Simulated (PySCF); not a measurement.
Geometry (Å), X unknown:
| atom | x | y | z |
| --- | --- | --- | --- |
| X1 | 0.04 | -0.04 | 0.15 |
| O2 | 0.03 | -0.09 | 2.28 |
| H3 | -0.66 | 0.50 | 2.60 |
| C4 | 0.09 | -0.02 | -1.85 |
| O5 | 0.10 | -0.01 | -3.02 |
| C6 | 2.10 | -0.04 | 0.12 |
| O7 | 3.25 | -0.04 | 0.00 |
| C8 | -2.01 | -0.07 | 0.00 |
| O9 | -3.15 | -0.10 | -0.17 |
| C10 | 0.04 | 2.02 | 0.06 |
| O11 | 0.06 | 3.16 | -0.08 |
| C12 | 0.07 | -2.10 | 0.04 |
| O13 | 0.09 | -3.24 | -0.11 |

Total charge -1, multiplicity 1, PBE0-D3(BJ)/def2-SVP geometry.

GIAO shieldings of the other atoms, PBE0, x2c-TZVPall-2c with free s on X and pcSseg-1 elsewhere, two-component X2C with screened spin–orbit coupling, gas phase (PySCF).

```csv
atoms,spin-free (ppm),with spin–orbit (ppm)
O2,424.1,438.6
O5,-44.0,-47.1
O7/O9/O11/O13,-55.0,-57.3
C4,-29.9,-20.5
C6/C8/C10/C12,-28.9,-25.0
H3,35.64,35.65
```

The difference holds spin–orbit coupling.

What is X, and roughly what is its own shielding with spin–orbit coupling?

## Answers

X is tungsten (W); σ = 7759 ppm at X1. The compound is [W(OH)(CO)5]- ([O+]#[C-]->[W-]([OH])(<-[C-]#[O+])(<-[C-]#[O+])(<-[C-]#[O+])<-[C-]#[O+], [C5HO6W]-).

Cost: of two timed runs behind this (inputs of 13 atoms), the shorter took 5.3 min of wall time and the longer 22 min, on one thread of Arm Neoverse V1. The hosts were shared, so the times are rough.
